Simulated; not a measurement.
Reactions of CH6AlFSSi (`F[CH](S)[AlH][SiH3]`).

Isolated molecules relaxed with PBE0-D4/def2-TZVP; ΔE leaves out vibrations. CBS: MP2 limit from def2 TZ/QZ plus the TZ coupled-cluster correction, frozen cores. This one scheme is used for every species. Functionals use def2-TZVPP. B3LYP here is the variant with VWN-RPA as its local correlation; programs differ in this. Elements past krypton have def2 core potentials. For Se, Te outer-core shells are correlated without core-valence functions, which leaves a few kJ/mol of doubt a bond. Scalar relativity is left out up to krypton. One conformer a species, not always the lowest. Close contacts that the SMILES don't draw, and that count in the energies: Al···S 2.55 Å in `F[CH](S)[AlH][SiH3]`; S···B 2.15 Å in `BCC(F)S`; F···Al 2.07 Å in `C[CH]([AlH2])[SiH2]F`; Al···F 1.99 Å in `F[CH](F)[AlH][SiH3]`.

| reaction | B3LYP-D4 (kJ/mol) | PBE0-D4 (kJ/mol) | ωB97X-V (kJ/mol) | HF/CBS(def2) (kJ/mol) | CCSD(T)/CBS(def2) (kJ/mol) |
| --- | --- | --- | --- | --- | --- |
| `F[CH](S)[AlH][SiH3]` + `BCS` → `[SiH3][AlH][SH]` + `BCC(F)S` | -148 | -163 | -156 | -137 | -158 |
| `F[CH](S)[AlH][SiH3]` + `C[CH]([AlH2])[SiH2]F` → `C[CH]([AlH2])[AlH][SiH3]` + `F[SiH2]C(F)S` | 34 | 44 | 39 | 15 | 38 |
| `F[CH](S)[AlH][SiH3]` + `FCF` → `F[CH](F)[AlH][SiH3]` + `FCS` | 37 | 49 | 34 | 30 | 38 |
| `F[CH](S)[AlH][SiH3]` + H₂Te → `FC(S)[TeH]` + `[AlH2][SiH3]` | 56 | 66 | 58 | 45 | 54 |
| `F[CH](S)[AlH][SiH3]` + `NC[SiH3]` → `[SiH3][CH2][AlH][SiH3]` + `NC(F)S` | -53 | -52 | -57 | -75 | -55 |
| `F[CH](S)[AlH][SiH3]` + NH₃ → `[NH2][AlH][SiH3]` + `FCS` | -97 | -85 | -97 | -129 | -95 |
| `F[CH](S)[AlH][SiH3]` + `C[SeH]` → `[CH3][AlH][SiH3]` + `FC(S)[SeH]` | 11 | 16 | 10 | 2 | 10 |

Largest T1 diagnostic: 0.014, for `F[CH](F)[AlH][SiH3]`.

Wall-clock times of runs on species here (3 to 15 atoms): PBE0-D4/def2-TZVPP single point (21 runs), 0.25 to 7.5 s each; wB97X-V/def2-TZVPP single point (21 runs), 0.75 to 17 s each; PBE0-D4/def2-TZVP relaxation (21 runs), 1.4 s to 2.2 min each; PBE0-D4/def2-TZVP vibrational analysis (16 runs), 1.5 s to 4.3 min each. They ran on 2 to 4 threads of various AMD EPYC, Arm Neoverse and Intel Xeon processors (where recorded). Some hosts were shared with other jobs. The program was a development build.
